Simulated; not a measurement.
F3Lu (SMILES [F][Lu]([F])[F]), singlet, at a GFN2-xTB geometry (such geometries of metal compounds can be far from the true shape) (core potentials on Lu).

Input for the program:
Input:
```yaml
crystal:
  periodic: [false, false, false]
  atoms:
    - {symbol: Lu, position_ang: [0.00000000, -0.00000000, 0.00000000]}
    - {symbol: F, position_ang: [-1.59775730, -0.97463938, 0.04652633]}
    - {symbol: F, position_ang: [0.01247464, 1.74527346, -0.67733296]}
    - {symbol: F, position_ang: [1.58528266, -0.77063408, 0.63080664]}
basis:
  gaussian:
    orbitals: def2-TZVP
hamiltonian:
  xc: revpbe
```

Q: What does this run give for the number of basis functions, total energy?

A: 
The number of basis functions is 189. The total energy is -1536.441520 Ha.
